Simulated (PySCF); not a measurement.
MBr for M along the halogens

PBE0 with double-zeta basis sets in PySCF, for the lowest determinant that a PBE0 search found; no spin–orbit coupling. De refers to high-spin ground-configuration atoms. A positive dipole means M(−)Br(+).

```csv
M,basis,state (unpaired electrons),Re (Å),ωe (cm⁻¹),De (eV),μ (D)
F,def2-SVP,singlet (closed shell),1.772,688,2.49,1.58
Cl,cc-pVDZ-PP/cc-pV(D+d)Z,singlet (closed shell),2.152,445,2.24,0.67
I,def2-SVP,singlet (closed shell),2.491,273,2.05,-0.85
At,def2-SVP,singlet (closed shell),2.593,241,1.98,-1.55
```

Q: By what factor does the well depth vary along the series?

A: At PBE0 it runs from 1.98 eV (AtBr) to 2.49 eV (BrF), a factor of 1.26.

The rows differ in basis set, which adds steps of its own.

Down a group the atoms grow and get heavier, so bonds lengthen and wavenumbers fall; this series shows no clear exception.

These are scalar-relativistic numbers at best; spin–orbit coupling would shift them, the dissociation energy most.
